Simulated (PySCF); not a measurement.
One of the candidates below gave these computed data.

All candidates are CH13NSi4.

| technique | computed result |
| --- | --- |
| 13C NMR | chemical shifts (computed TMS as zero) by class: -9.3 (1 C) ppm [GIAO PBE0/pcSseg-1] |
| UV, strongest line | among the 8 lowest singlet transitions: S3 at 6.66 eV (186 nm, f = 0.068) [TDDFT CAM-B3LYP/def2-SVPD] |
| UV, first state | lowest singlet excitation: 5.55 eV (223 nm, f = 0.008) [TDDFT CAM-B3LYP/def2-SVPD] |
| Polarisability | 124.4 au [CAM-B3LYP/def2-SVPD] |
| Rotational structure | rotational constants A, B, C: 1.805, 0.912, 0.863 GHz [GFN2-xTB] |
| NMR, other nuclei | isotropic shieldings of nuclei other than C and H, by class: 296 (1 N), 387 (1 Si), 394 (2 Si), 435 (1 Si) ppm [GIAO PBE0/pcSseg-1] |
| Triplet | lowest triplet excitation (Tamm–Dancoff): 5.17 eV [TDA CAM-B3LYP/def2-SVPD] |
| 1H NMR | chemical shifts (computed TMS as zero) by class: 5.10 (2 H), 4.75 (6 H), 3.91 (2 H), 0.24 (3 H) ppm [GIAO PBE0/pcSseg-1] |
| Dipole | 0.47 D [CAM-B3LYP/def2-SVPD] |

Gas-phase values; electronic properties from PySCF, density fitting. Levels stand in brackets. Isolated species at its GFN2-xTB geometry (one conformer only). NMR classes are plain means over equivalent atoms (diastereotopic ones count apart unless rotation or inversion swaps them), as if these changed places fast.

Question: Which candidate is it?
A. `C[SiH2][SiH2]N([SiH3])[SiH3]`
B. `N[Si]([SiH3])([SiH3])C[SiH3]`
C. `[SiH3]C[SiH2]N([SiH3])[SiH3]`
D. `[SiH3]CN([SiH3])[SiH2][SiH3]`

Answer: A. It is `C[SiH2][SiH2]N([SiH3])[SiH3]`. Numbering: `[CH3:1][SiH2:2][SiH2:3][N:4]([SiH3:5])[SiH3:6]`. Its formula, CH13NSi4, gives 0 degrees of unsaturation, so no ring and no π bond. The one carbon: Si-methyl carbon [C1] (-9.3 ppm). Hydrogen classes from least to most shielded: 2 H on an SiH2 silicon, Si3 (5.10 ppm), 6 H on 2 SiH3 silicons, Si5/Si6 (4.75 ppm), 2 H on an SiH2 silicon, Si2 (3.91 ppm), 3 H on an Si-methyl carbon, C1 (0.24 ppm). The other shieldings belong to: 296 ppm, nitrogen bridging silicon atoms [N4]; 387 ppm, SiH2 silicon [Si3]; 394 ppm, SiH3 silicon [Si5/Si6]; 435 ppm, SiH2 silicon [Si2]. By its constants the optimised geometry is an asymmetric top.

The others, at the same levels:
- `[SiH3]CN([SiH3])[SiH2][SiH3]` fails: its computed 13C shifts are 39.3 (1 C) ppm, 1H shifts are 5.18 (2 H), 4.67 (3 H), 3.88 (3 H), 3.47 (3 H), 2.96 (2 H) ppm and lowest singlet excitation is 5.10 eV (243 nm, f = 0.005) (against 5.55 eV).
- `[SiH3]C[SiH2]N([SiH3])[SiH3]` fails: its computed 1H shifts are 4.94 (2 H), 4.79 (6 H), 4.00 (3 H), 0.39 (2 H) ppm, rotational constant A is 2.742 GHz (against 1.805 GHz) and smallest rotational constant is 0.563 GHz (against 0.863 GHz).
- `N[Si]([SiH3])([SiH3])C[SiH3]` fails: its computed 13C shifts are -1.3 (1 C) ppm, 1H shifts are 3.96 (3 H), 3.39 (6 H), 0.44 (2 H), -0.21 (2 H) ppm and strongest line among the 8 lowest singlet transitions is S7 at 7.30 eV (170 nm, f = 0.143) (against S3 at 6.66 eV).

Each candidate is one conformer, not necessarily the lowest. Dipoles, sizes and rotational constants follow the conformer. The torsions of the flexible species, by atom-mapped SMILES:
- `[CH3:1][SiH2:2][SiH2:3][N:4]([SiH3:5])[SiH3:6]`: C1–Si2–Si3–N4 3°, Si2–Si3–N4–Si5 86°
- `[SiH3:1][CH2:2][N:3]([SiH3:4])[SiH2:5][SiH3:6]`: Si1–C2–N3–Si4 89°, C2–N3–Si5–Si6 96°
- `[SiH3:1][CH2:2][SiH2:3][N:4]([SiH3:5])[SiH3:6]`: Si1–C2–Si3–N4 -178°, C2–Si3–N4–Si5 -169°
- `[NH2:1][Si:2]([SiH3:3])([SiH3:4])[CH2:5][SiH3:6]`: N1–Si2–C5–Si6 174°, H–N1–Si2–Si3 -60°, H–N1–Si2–Si3 162°

Run times: 8 timed runs behind this (inputs of 19 atoms) took 27 s to 1.9 min of wall time each (median 72 s), on one thread of Arm Neoverse N1 or Arm Neoverse V1 (where recorded). For example: PBE0/pcSseg-1 NMR shielding (4 runs), 27 to 62 s each; TDDFT CAM-B3LYP/def2-SVPD (3 runs), 82 s to 1.9 min each. The times give a sense of scale, and aren't a controlled comparison. Some hosts were shared with other jobs, which can slow a run.
